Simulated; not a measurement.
Start from `C[SiH](O)CF` and change one atom or group to get `C[SiH](O)CS`.

PBE0-D4/def2-TZVP geometries, multiplicity 1. Each molecule was computed in one conformer, which needn't be the lowest.

```tsv
property	`C[SiH](O)CF`
HOMO–LUMO gap (B3LYP/def2-TZVPP) / eV	8.07
HOMO energy (ωB97M-V/def2-TZVPP) / eV	-10.45
HOMO energy (PBE/def2-TZVPP) / eV	-6.63
HOMO–LUMO gap (PBE/def2-TZVPP) / eV	6.14
LUMO energy (PBE0/def2-TZVPP) / eV	0.45
HOMO energy (PBE0/def2-TZVPP) / eV	-8.14
```

Problem. Give the same properties after the change, and the shifts. (Best estimate.)

Solution. The program gave:
```csv
property,`C[SiH](O)CS`,shift
HOMO–LUMO gap (B3LYP/def2-TZVPP) / eV,6.71,-1.36
HOMO energy (ωB97M-V/def2-TZVPP) / eV,-9.18,1.27
HOMO energy (PBE/def2-TZVPP) / eV,-5.75,0.88
HOMO–LUMO gap (PBE/def2-TZVPP) / eV,5.05,-1.09
LUMO energy (PBE0/def2-TZVPP) / eV,0.24,-0.21
HOMO energy (PBE0/def2-TZVPP) / eV,-6.97,1.17
```

With PBE0 the HOMO rises by 1.17 eV and the LUMO falls by 0.21 eV, so the gap narrows by about 1.38 eV. PBE moves the HOMO by 0.88 eV and ωB97M-V by 1.27 eV.

B3LYP here is the variant with VWN-RPA as its local correlation; programs differ in this.

Positive LUMOs are unbound, so they and the gaps depend on the basis.

Wall times of runs on species here (12 to 13 atoms): PBE0-D4/def2-TZVPP single point (2 runs), 3.4 to 3.5 s each; B97M-V/def2-TZVPP single point, 8.5 s; PBE0-D4/def2-TZVP relaxation (2 runs), 34 to 39 s each; PBE0-D4/def2-TZVP vibrational analysis, 2.9 min. They ran on 4 threads of Arm Neoverse V2 or Intel Xeon Platinum 8259CL. The hosts were shared with other jobs. The program was a development build.
